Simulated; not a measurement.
Reactions of C3H6BFSi (`C#C[SiH2]B(C)F`).

Gas-phase electronic energies from the program, PBE0-D4/def2-TZVP geometries. CCSD(T)/CBS is the MP2 limit (def2-TZVPP, def2-QZVPP) plus CCSD(T) − MP2 in def2-TZVPP, frozen cores. This one scheme is used for every species. DFT in def2-TZVPP. For Se outer-core shells are correlated without core-valence functions, which leaves a few kJ/mol of doubt a bond. Scalar relativity is left out up to krypton. One conformer a species, not always the lowest.

```csv
reaction,CCSD(T)/CBS(def2) (kcal/mol)
`C#C[SiH2]B(C)F` + H₂S → `C#C[SiH2]S` + `CBF`,?
`C#C[SiH2]B(C)F` → `CB1C=C(F)[SiH2]1`,27.3
`C#C[SiH2]B(C)F` + H₂ → `CB(F)[SiH3]` + acetylene,?
`C#C[SiH2]B(C)F` + H–F → `C#C[SiH2]F` + `CBF`,-37.3
`C#C[SiH2]B(C)F` + H–F → `CB(F)[SiH2]F` + acetylene,-20.0
`C#C[SiH2]B(C)F` + `FCCl` → `CB(F)CCl` + `C#C[SiH2]F`,-59.3
`C#C[SiH2]B(C)F` + H₂ → `C#C[SiH3]` + `CBF`,?
`C#C[SiH2]B(C)F` + NH₃ → `C#C[SiH2]N` + `CBF`,-17.8
`C#C[SiH2]B(C)F` + `C[SeH]` → `C[Se]B(C)F` + `C#C[SiH3]`,-23.3
`C#C[SiH2]B(C)F` + H₂O → `C#C[SiH2]O` + `CBF`,-27.4
```

(1) Fill in the missing values. (Best estimate.)

Largest T1 diagnostic: 0.013, for `C#C[SiH2]B(C)F`.

## Answers

(1) The program gave: `C#C[SiH2]B(C)F` + H₂S → `C#C[SiH2]S` + `CBF`: -19.2 kcal/mol; `C#C[SiH2]B(C)F` + H₂ → `CB(F)[SiH3]` + acetylene: +4.6 kcal/mol; `C#C[SiH2]B(C)F` + H₂ → `C#C[SiH3]` + `CBF`: -10.5 kcal/mol.

Wall-clock times of runs on species here (2 to 12 atoms): PBE0-D4/def2-TZVPP single point (20 runs), 0.05 to 6 s each; PBE0-D4/def2-TZVP vibrational analysis (16 runs), 0.15 s to 5.4 min each. They ran on 2 to 4 threads of various AMD EPYC, Arm Neoverse and Intel Xeon processors (where recorded). Some hosts were shared with other jobs. The program was a development build.
